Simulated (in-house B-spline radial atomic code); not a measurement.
Values are calculated unless marked as measured or tabulated.
## neutral radon at several levels of theory

Ground configuration [Xe] 4f14 5d10 6s2 6p6. All numbers come from an all-electron radial atomic-structure program (B-spline basis), all electrons, at the radial basis limit. Mean-field, RPA, GW and linear-response runs are scalar-relativistic (one-electron X2C), no spin-orbit coupling, without Breit or QED terms, open shells spin-polarised at highest spin; the many-body runs on Dirac-Hartree-Fock orbitals are four-component, and their energies hold both.

Without the two-electron picture change, the correlation of inner shells comes somewhat too large for so heavy an element.

Spin-orbit coupling, left out, splits p levels strongly here.

**Ionisation energy.** The reference is 10.748 eV (NIST, measured). It runs between the lowest fine-structure levels, while the runs without spin-orbit coupling give shell averages, so part of their difference is this splitting, and a close match can be a cancellation.

| method | value (eV) | minus reference (eV) |
| --- | --- | --- |
| minus the highest LDA VWN5 level | 7.92 | -2.83 |
| minus the highest PBE level | 7.74 | -3.01 |
| G0W0 on PBE | 11.73 | +0.98 |
| minus the highest r2SCAN level | 8.07 | -2.68 |
| minus the highest PBE0 level | 8.95 | -1.80 |
| G0W0 on PBE0 | 11.92 | +1.17 |
| minus the highest B3LYP (VWN-RPA) level | 8.69 | -2.06 |
| minus the highest CAM-B3LYP level | 10.23 | -0.52 |
| minus the highest LC-wPBE level | 11.58 | +0.83 |
| minus the highest Hartree-Fock level | 11.64 | +0.89 |
| G0W0 on Hartree-Fock | 12.28 | +1.53 |
| Dirac-Fock + self-energy with TDHF screening (6p3/2) | 10.79 | +0.04 |

(1) Which methods come closest, and which lies farthest off?

**Static dipole polarisability and C6** of two like species, by linear response:

```tsv
method	α (bohr³)	C6 (hartree·bohr⁶)
LDA VWN5	35.24	433.6
PBE	35.76	442.8
PBE0	34.31	422.2
B3LYP (VWN-RPA)	34.87	428.9
CAM-B3LYP	34.12	417.7
LC-wPBE	33.28	407.9
TDHF	32.79	400.8
relativistic RPA (four-component TDHF)	35	425.2
```

(2) What mean excitation energy do α and C6 imply in London's formula C6 = (3/4) α² ω?

(3) How do these compare with the recommended polarisability?

Run times on one thread of shared hosts: mean field, RPA, SOSEX and G0W0 on PBE, 3.8 s (AMD EPYC 9R45 96-Core Processor (Zen 5)); TDDFT with PBE, 9.8 s (Arm Neoverse N1); removal energies by the self-energy, 340 s (Arm Neoverse N1).

## Answers

(1) Closest: Dirac-Fock + self-energy with TDHF screening (6p3/2) (+0.04 eV) and minus the highest CAM-B3LYP level (-0.52 eV). Farthest: minus the highest PBE level (-3.01 eV). The TDHF-screened form was chosen among four for its agreement on 13 closed-shell atoms.

(2) LDA VWN5: ω = 0.466 hartree; relativistic RPA (four-component TDHF): ω = 0.463 hartree. A method that puts the excitations lower gives a larger α and a smaller ω.

(3) The recommended value is 35 bohr³ (Schwerdtfeger and Nagle, table of static dipole polarizabilities (2023 update)). The methods run from -6 % to +2 %; relativistic RPA (four-component TDHF) is nearest (0 %).
